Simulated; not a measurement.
Calculated with an electronic-structure code (gas phase, PBE0-D4/def2-TZVP geometries, no zero-point term in ΔE). CCSD(T)/CBS adds triple-zeta CCSD(T) − MP2 to the extrapolated MP2 energy (def2 sets, frozen cores). Functionals use def2-TZVPP. For Ga outer-core shells are correlated without core-valence functions, which leaves a few kJ/mol of doubt a bond. Scalar relativity is left out up to krypton. One conformer a species, not always the lowest.

Consider the formal exchange of groups at a B–Si bond: `B[SiH2]BO` + `C[SiH2][GaH2]` → `[BH2][GaH][SiH2]C` + `OB[SiH3]`.

```
         level  ΔE (eV)
           PBE    -0.04
        revPBE    -0.05
          BLYP    -0.09
     CAM-B3LYP    -0.09
 CCSD/def2-SVP    -0.07
 HF/def2-TZVPP    -0.09
 HF/def2-QZVPP    -0.08
MP2/def2-QZVPP    -0.12
```

**Question.** What does CCSD(T)/CBS give? (Best estimate.)

**Answer.** The calculation gave: -0.11 eV. The listed levels differ from it by 0.07, 0.06, 0.02, 0.02, 0.04, 0.02, 0.03, -0.01 eV.

Largest T1 diagnostic among the species: 0.016.

At CCSD(T), def2-SVP lies +0.05 eV from the extrapolated value and def2-TZVPP +0.02 eV. Leaving LDA and LC-ωPBE aside and taking each functional with its dispersion term where it has one, the values, not all of them listed here, spread over 0.13 eV, from B2PLYP to B97M-V.

CCSD(T)/CBS has its own doubt, a few kJ/mol and more with outer-core shells, so smaller differences from it don't rank the levels.

Wall-clock times of runs on species here (8 to 12 atoms): LC-wPBE/def2-TZVPP single point (4 runs), 1.9 to 4 s each; CCSD(T)/def2-SVP single point (4 runs), 1.1 to 6 s each; PBE0-D4/def2-TZVP relaxation (4 runs), 19 s to 2.5 min each; PBE0-D4/def2-TZVP vibrational analysis (4 runs), 57 s to 3 min each. They ran on 2 to 4 threads of various Arm Neoverse and Intel Xeon processors. The hosts were shared with other jobs. The program was a development build.
